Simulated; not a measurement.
GeH₆OSi, SMILES `[SiH3][O][GeH3]`. The species carries charge 0 and has multiplicity 1.

Z-matrix (Å, degrees):
```
Si
O 1 1.633
H 1 1.484 2 108.2
H 1 1.490 2 111.0 3 120.0
H 1 1.490 2 111.0 3 -120.0
Ge 2 1.776 1 134.7 3 179.5
H 6 1.532 2 105.5 1 -179.4
H 6 1.538 2 108.4 1 60.7
H 6 1.538 2 108.4 1 -59.6
```

**Question.** What are the harmonic wavenumbers in cm⁻¹ at PBE0-D4/def2-TZVP (finite differences of forces, unscaled)? (Estimate.)

**Answer.** The program gave: 30, 50, 114, 522, 635, 642, 727, 739, 849, 872, 874, 950, 959, 989, 1042, 2157, 2159, 2189, 2201, 2206, 2238.

**Question.** Is this a minimum?

**Answer.** Yes, all 21 modes are real.

**Question.** Give the ideal-gas thermochemistry at 298.15 K and 1 bar (rigid rotor, harmonic oscillator; point group Cs, symmetry number 1).

**Answer.** Zero-point energy 138.4 kJ/mol; H(298) − E = 157.4 kJ/mol; entropy 344.8 J/(mol·K), of which translation 168.8, rotation 106.3, vibration 69.7; G(298) − E = 54.6 kJ/mol. Modes under 100 cm⁻¹ are hindered rotations or soft bends, so the harmonic entropy is rough.

Wall times of runs on this molecule (9 atoms): PBE0-D4/def2-TZVP relaxation, 11 s; PBE0-D4/def2-TZVP vibrational analysis, 61 s. They ran on 2 threads (processor not recorded). The program was a development build.
